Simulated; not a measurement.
Question: These are the eigenvalues of the occupied orbitals of an atom or ion with whole-number occupations (eV). Calculated with a radial shooting solver on a logarithmic mesh with Libxc functionals: scalar-relativistic Kohn-Sham, BLYP, spin-polarised, spherical densities, point nucleus.

orbital  eigenvalue
1s up     -221043.4
1s down   -221039.1
2s up     -50865.62
2s down   -50862.82
2p up     -38387.85
2p down   -38384.25
3s up     -18045.57
3s down   -18041.53
3p up     -14680.47
3p down   -14676.01
3d up     -12962.00
3d down   -12957.90
4s up     -8821.899
4s down   -8802.986
4p up     -7579.291

Which element is it, and in what charge state? The configuration may be excited. Open shells, if any, are filled with parallel spins first.

Answer: Z = 116, livermorium, charge +84: Lv84+ in [Ar] 3d10 4s2 4p2. The list shows which subshells hold electrons but not how many an open one holds; the 1s level, -8123.2 hartree, gives Z - s = 127.5 by -(Z - s)^2/2, which with screening and relativity narrows Z to a few neighbours, and the depths of the outer levels then fix element, charge and occupations together.

The run behind this took 0.24 s of wall time on one thread (processor not recorded).
